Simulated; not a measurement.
# Molecular dynamics of AlBH$_{5}$NS

Input file:

```yaml
crystal:
  periodic: [false, false, false]
  atoms:
    - { symbol: B, position_ang: [-1.728591, 0.839356, -0.083323] }
    - { symbol: S, position_ang: [-1.359427, -0.183368, 1.383083] }
    - { symbol: Al, position_ang: [0.747232, -0.639167, 0.937001] }
    - { symbol: "N", position_ang: [1.360068, -0.452922, -0.716424] }
    - { symbol: H, position_ang: [-1.515533, 2.025514, -0.053563] }
    - { symbol: H, position_ang: [-2.218934, 0.338187, -1.065029] }
    - { symbol: H, position_ang: [1.671363, -1.133049, 2.108367] }
    - { symbol: H, position_ang: [2.332208, -0.579638, -0.984958] }
    - { symbol: H, position_ang: [0.800015, -0.261214, -1.542254] }
basis:
  gaussian: { orbitals: def2-SVP }
hamiltonian:
  xc: b3lyp
md:
  timestep: 0.5
  n_steps: 200
  ensemble: nve
  temperature: 300.0
  initial_velocities: maxwell_boltzmann
  seed: 2985
```

Run as:

```bash
$ dft run input.yaml --threads 2 --pin off --max-ram 3072MiB --backend cpu --events-out ev --progress --plain --runs-dir out
```

It starts at the highest image of a converged band. Of that band: A structure lower than the last end lies on the path between it and the top, so the climb from that side starts below the end, which may itself be a saddle point or a shallow side well. A vibrational analysis at the climbing image gives one clearly imaginary mode, 348i cm⁻¹: a first-order saddle point.

Output, in part (one step line in 4, the closing report, with atoms numbered from 0):

```
md step     0: t =     0.00 fs  T =   300.0 K  F+E_penalty+E_count = -19675.90142230 eV  E_kin = 0.271446 eV  conserved = -19675.62997630 eV  (26 SCF iters)
md step     4: t =     2.00 fs  T =   195.1 K  F+E_penalty+E_count = -19675.80451017 eV  E_kin = 0.176561 eV  conserved = -19675.62794868 eV  (25 SCF iters)
md step     8: t =     4.00 fs  T =   193.1 K  F+E_penalty+E_count = -19675.80396288 eV  E_kin = 0.174762 eV  conserved = -19675.62920136 eV  (31 SCF iters)
md step    12: t =     6.00 fs  T =   156.0 K  F+E_penalty+E_count = -19675.76978881 eV  E_kin = 0.141191 eV  conserved = -19675.62859742 eV  (31 SCF iters)
md step    16: t =     8.00 fs  T =   129.8 K  F+E_penalty+E_count = -19675.74614665 eV  E_kin = 0.117452 eV  conserved = -19675.62869460 eV  (31 SCF iters)
md step    20: t =    10.00 fs  T =   114.6 K  F+E_penalty+E_count = -19675.73251478 eV  E_kin = 0.103666 eV  conserved = -19675.62884926 eV  (31 SCF iters)
md step    24: t =    12.00 fs  T =   131.7 K  F+E_penalty+E_count = -19675.74761289 eV  E_kin = 0.119205 eV  conserved = -19675.62840762 eV  (25 SCF iters)
md step    28: t =    14.00 fs  T =   198.0 K  F+E_penalty+E_count = -19675.80866252 eV  E_kin = 0.179196 eV  conserved = -19675.62946621 eV  (31 SCF iters)
md step    32: t =    16.00 fs  T =   143.5 K  F+E_penalty+E_count = -19675.75779788 eV  E_kin = 0.129851 eV  conserved = -19675.62794674 eV  (25 SCF iters)
md step    36: t =    18.00 fs  T =   219.9 K  F+E_penalty+E_count = -19675.82827063 eV  E_kin = 0.198946 eV  conserved = -19675.62932502 eV  (31 SCF iters)
md step    40: t =    20.00 fs  T =   186.5 K  F+E_penalty+E_count = -19675.79756682 eV  E_kin = 0.168791 eV  conserved = -19675.62877629 eV  (30 SCF iters)
md step    44: t =    22.00 fs  T =   151.4 K  F+E_penalty+E_count = -19675.76556346 eV  E_kin = 0.136976 eV  conserved = -19675.62858763 eV  (25 SCF iters)
md step    48: t =    24.00 fs  T =   180.9 K  F+E_penalty+E_count = -19675.79269323 eV  E_kin = 0.163710 eV  conserved = -19675.62898341 eV  (32 SCF iters)
md step    52: t =    26.00 fs  T =   172.0 K  F+E_penalty+E_count = -19675.78405649 eV  E_kin = 0.155615 eV  conserved = -19675.62844195 eV  (25 SCF iters)
md step    56: t =    28.00 fs  T =   205.3 K  F+E_penalty+E_count = -19675.81494815 eV  E_kin = 0.185738 eV  conserved = -19675.62921044 eV  (31 SCF iters)
md step    60: t =    30.00 fs  T =   195.4 K  F+E_penalty+E_count = -19675.80469781 eV  E_kin = 0.176788 eV  conserved = -19675.62791016 eV  (25 SCF iters)
md step    64: t =    32.00 fs  T =   315.9 K  F+E_penalty+E_count = -19675.91545987 eV  E_kin = 0.285876 eV  conserved = -19675.62958419 eV  (31 SCF iters)
md step    68: t =    34.00 fs  T =   317.7 K  F+E_penalty+E_count = -19675.91582643 eV  E_kin = 0.287445 eV  conserved = -19675.62838157 eV  (31 SCF iters)
md step    72: t =    36.00 fs  T =   366.9 K  F+E_penalty+E_count = -19675.96048010 eV  E_kin = 0.331953 eV  conserved = -19675.62852703 eV  (31 SCF iters)
md step    76: t =    38.00 fs  T =   430.9 K  F+E_penalty+E_count = -19676.01938498 eV  E_kin = 0.389860 eV  conserved = -19675.62952481 eV  (31 SCF iters)
md step    80: t =    40.00 fs  T =   391.0 K  F+E_penalty+E_count = -19675.98177258 eV  E_kin = 0.353809 eV  conserved = -19675.62796403 eV  (30 SCF iters)
md step    84: t =    42.00 fs  T =   476.5 K  F+E_penalty+E_count = -19676.06058633 eV  E_kin = 0.431190 eV  conserved = -19675.62939596 eV  (30 SCF iters)
md step    88: t =    44.00 fs  T =   478.4 K  F+E_penalty+E_count = -19676.06125047 eV  E_kin = 0.432887 eV  conserved = -19675.62836369 eV  (30 SCF iters)
md step    92: t =    46.00 fs  T =   541.6 K  F+E_penalty+E_count = -19676.11924485 eV  E_kin = 0.490064 eV  conserved = -19675.62918110 eV  (30 SCF iters)
md step    96: t =    48.00 fs  T =   547.7 K  F+E_penalty+E_count = -19676.12397472 eV  E_kin = 0.495590 eV  conserved = -19675.62838505 eV  (29 SCF iters)
md step   100: t =    50.00 fs  T =   633.9 K  F+E_penalty+E_count = -19676.20270977 eV  E_kin = 0.573580 eV  conserved = -19675.62912985 eV  (30 SCF iters)
md step   104: t =    52.00 fs  T =   665.2 K  F+E_penalty+E_count = -19676.23107365 eV  E_kin = 0.601915 eV  conserved = -19675.62915860 eV  (29 SCF iters)
md step   108: t =    54.00 fs  T =   597.6 K  F+E_penalty+E_count = -19676.16885685 eV  E_kin = 0.540702 eV  conserved = -19675.62815533 eV  (29 SCF iters)
md step   112: t =    56.00 fs  T =   614.8 K  F+E_penalty+E_count = -19676.18585939 eV  E_kin = 0.556262 eV  conserved = -19675.62959774 eV  (30 SCF iters)
md step   116: t =    58.00 fs  T =   516.3 K  F+E_penalty+E_count = -19676.09523453 eV  E_kin = 0.467135 eV  conserved = -19675.62810000 eV  (27 SCF iters)
md step   120: t =    60.00 fs  T =   519.0 K  F+E_penalty+E_count = -19676.09884826 eV  E_kin = 0.469624 eV  conserved = -19675.62922453 eV  (30 SCF iters)
md step   124: t =    62.00 fs  T =   481.6 K  F+E_penalty+E_count = -19676.06438855 eV  E_kin = 0.435767 eV  conserved = -19675.62862127 eV  (30 SCF iters)
md step   128: t =    64.00 fs  T =   454.8 K  F+E_penalty+E_count = -19676.04027624 eV  E_kin = 0.411469 eV  conserved = -19675.62880704 eV  (30 SCF iters)
md step   132: t =    66.00 fs  T =   413.9 K  F+E_penalty+E_count = -19676.00341745 eV  E_kin = 0.374460 eV  conserved = -19675.62895704 eV  (30 SCF iters)
md step   136: t =    68.00 fs  T =   379.7 K  F+E_penalty+E_count = -19675.97198732 eV  E_kin = 0.343581 eV  conserved = -19675.62840672 eV  (31 SCF iters)
md step   140: t =    70.00 fs  T =   401.8 K  F+E_penalty+E_count = -19675.99304719 eV  E_kin = 0.363539 eV  conserved = -19675.62950791 eV  (30 SCF iters)
md step   144: t =    72.00 fs  T =   301.8 K  F+E_penalty+E_count = -19675.90111812 eV  E_kin = 0.273093 eV  conserved = -19675.62802498 eV  (26 SCF iters)
md step   148: t =    74.00 fs  T =   325.9 K  F+E_penalty+E_count = -19675.92401145 eV  E_kin = 0.294910 eV  conserved = -19675.62910129 eV  (31 SCF iters)
md step   152: t =    76.00 fs  T =   285.7 K  F+E_penalty+E_count = -19675.88730626 eV  E_kin = 0.258468 eV  conserved = -19675.62883792 eV  (31 SCF iters)
md step   156: t =    78.00 fs  T =   230.0 K  F+E_penalty+E_count = -19675.83662925 eV  E_kin = 0.208071 eV  conserved = -19675.62855830 eV  (31 SCF iters)
md step   160: t =    80.00 fs  T =   228.9 K  F+E_penalty+E_count = -19675.83603105 eV  E_kin = 0.207088 eV  conserved = -19675.62894293 eV  (31 SCF iters)
md step   164: t =    82.00 fs  T =   200.5 K  F+E_penalty+E_count = -19675.80985112 eV  E_kin = 0.181408 eV  conserved = -19675.62844329 eV  (25 SCF iters)
md step   168: t =    84.00 fs  T =   206.9 K  F+E_penalty+E_count = -19675.81655134 eV  E_kin = 0.187218 eV  conserved = -19675.62933309 eV  (31 SCF iters)
md step   172: t =    86.00 fs  T =   142.8 K  F+E_penalty+E_count = -19675.75715126 eV  E_kin = 0.129231 eV  conserved = -19675.62792037 eV  (25 SCF iters)
md step   176: t =    88.00 fs  T =   205.1 K  F+E_penalty+E_count = -19675.81519186 eV  E_kin = 0.185561 eV  conserved = -19675.62963090 eV  (31 SCF iters)
md step   180: t =    90.00 fs  T =   138.7 K  F+E_penalty+E_count = -19675.75390794 eV  E_kin = 0.125511 eV  conserved = -19675.62839669 eV  (31 SCF iters)
md step   184: t =    92.00 fs  T =   131.6 K  F+E_penalty+E_count = -19675.74750131 eV  E_kin = 0.119063 eV  conserved = -19675.62843863 eV  (25 SCF iters)
md step   188: t =    94.00 fs  T =   179.3 K  F+E_penalty+E_count = -19675.79167945 eV  E_kin = 0.162197 eV  conserved = -19675.62948231 eV  (31 SCF iters)
md step   192: t =    96.00 fs  T =   123.1 K  F+E_penalty+E_count = -19675.73952439 eV  E_kin = 0.111366 eV  conserved = -19675.62815800 eV  (24 SCF iters)
md step   196: t =    98.00 fs  T =   159.3 K  F+E_penalty+E_count = -19675.77326705 eV  E_kin = 0.144178 eV  conserved = -19675.62908935 eV  (30 SCF iters)
md step   200: t =   100.00 fs  T =   159.2 K  F+E_penalty+E_count = -19675.77246029 eV  E_kin = 0.144062 eV  conserved = -19675.62839857 eV  (28 SCF iters)
Total energy: -19675.77273436 eV, -723.0713112698 hartree
Atom 0 at    -1.846367     0.941718     0.012791 Å, force     0.276207     0.646933     0.911786 eV/Å
Atom 1 at    -1.354596    -0.273331     1.305490 Å, force    -1.085138     0.296297    -0.144565 eV/Å
Atom 2 at     0.733622    -0.543284     0.939119 Å, force     1.036572    -0.266137     0.240628 eV/Å
Atom 3 at     1.462085    -0.558555    -0.660856 Å, force     0.856903     0.195225    -1.618101 eV/Å
Atom 4 at    -1.953399     0.765018    -1.158409 Å, force     0.081134    -0.400931    -0.321417 eV/Å
Atom 5 at    -2.054960     2.065792     0.447941 Å, force    -0.189851    -0.370168    -0.185396 eV/Å
Atom 6 at     1.695617    -0.723456     2.190406 Å, force    -0.168462     0.036259    -0.094674 eV/Å
Atom 7 at     2.489899    -0.410245    -0.841772 Å, force    -1.465759    -0.314124     0.212601 eV/Å
Atom 8 at     0.948072    -0.642426    -1.567292 Å, force     0.658394     0.176647     0.999138 eV/Å
Dipole moment:     0.246618     0.001337    -0.390976 e Å
```

The run went to its last step. The conserved energy stayed within 0.24 meV per atom of its start (net change 0.18 meV per atom), so the integration is sound. A run of 0.1 ps of so small a system gives no equilibrium averages. The orbitals stay closed-shell, which can raise the energy where a bond breaks towards radicals; this wasn't checked here.

The same pairs are bonded in the first frame and the last. Pairs count as bonded within 1.25 times the sum of covalent radii (0.12 Å more for H–H).

Last frame:

```xyz
9
Properties=species:S:1:pos:R:3
B -1.846 0.942 0.013
S -1.355 -0.273 1.306
Al 0.734 -0.543 0.939
N 1.462 -0.559 -0.661
H -1.953 0.765 -1.158
H -2.055 2.066 0.448
H 1.696 -0.724 2.190
H 2.490 -0.410 -0.842
H 0.948 -0.642 -1.567
```

The run took 7.9 min on 2 threads of Intel(R) Xeon(R) Platinum 8259CL CPU @ 2.50GHz (Skylake/Cascade Lake), with other jobs on the host, peak memory 0.2 GiB.
